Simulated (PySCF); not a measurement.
Constitutional and geometric isomers with formula C3H6S. All species are isolated molecules in the gas phase. One relaxed conformer stands for each flexible species; it need not be the lowest. Strings in code marks are SMILES. Quantity: electronic energy of isomers of C3H6S relative to `CC(C)=S`. Level 1: PBE-D3(BJ)/def2-TZVP // PBE0-D3(BJ)/def2-TZVP (PySCF). Level 2: PBE0-D3(BJ)/def2-TZVP (PySCF).

```csv
case,level 1 (kcal/mol),level 2 (kcal/mol)
`C=C(C)S` (C–C–S–H torsion 0°),4.4,withheld
`C/C=C\S` (C–C–S–H torsion 0°),5.1,5.2
`C/C=C/S` (C–C–S–H torsion 0°),5.3,5.3
`CCC=S` (C–C–C–S torsion 120°),6.0,6.0
`C1CSC1`,6.3,4.1
"`C=CCS` (C–C–C–S torsion -119°, C–C–S–H torsion 57°)",8.9,8.2
`SC1CC1` (H–S–C–C torsion 37°),15.2,13.1
```

Fit level 2 = a + b·x to the 6 complete rows by least squares, with x = level 1 in kcal/mol. Give a, b and the rms residual, and predict the withheld value.

Means of the 6 rows: x̄ = 7.8, ȳ = 6.9833 kcal/mol. Σ(x − x̄)² = 75 and Σ(x − x̄)(y − ȳ) = 61.72, so b = 0.823 and a = ȳ − b·x̄ = 0.56 kcal/mol. The rms residual is 0.75 kcal/mol. At x = 4.4 the line gives 4.2 kcal/mol, outside the range of the fitted rows. The run for `C=C(C)S` (C–C–S–H torsion 0°) gave 4.2 kcal/mol, so the line is off by 0.0 kcal/mol, within twice the rms residual.

Codes: PySCF.
